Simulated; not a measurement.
Coulomb parameter of the 6d shell of the bohrium ion Bh+ in the model configuration [Rn] 5f14 6d3 7s2 7p1, as a second difference U = [E(n + 1) + E(n - 1) - 2 E(n)] / (1)^2 with all orbitals relaxed. "Bare": the charge of the atom changes with n. "Screened": the 7p shell takes up the change at fixed total charge, which measures U(6d,6d) + U(7p,7p) - 2 U(6d,7p). Calculated with a radial shooting solver on a logarithmic mesh with Libxc functionals: scalar-relativistic Kohn-Sham, r2SCAN, spin-unpolarised, spherical densities, finite nucleus; meta-GGA in the generalised Kohn-Sham scheme; Fermi nuclear charge, rms radius 5.97 fm (estimated from 0.836 A^(1/3) + 0.57 fm).

start: configuration [Rn] 5f14 6d3 7s2 7p1; E - E(n) (eV) 0.000
bare +1: configuration [Rn] 5f14 6d4 7s2 7p1; E - E(n) (eV) -11.362
bare -1: configuration [Rn] 5f14 6d2 7s2 7p1; E - E(n) (eV) 20.744
screened +1: configuration [Rn] 5f14 6d4 7s2; E - E(n) (eV) -7.022
screened -1: configuration [Rn] 5f14 6d2 7s2 7p2; E - E(n) (eV) 8.348

U(bare) = 9.383 eV, U(screened by 7p) = 1.326 eV, against the Slater integral F0(6d,6d) = 12.487 eV with frozen orbitals.

Timing: 5 timed runs behind this took 0.14 to 0.15 s of wall time each (median 0.14 s), on one thread (processor not recorded).
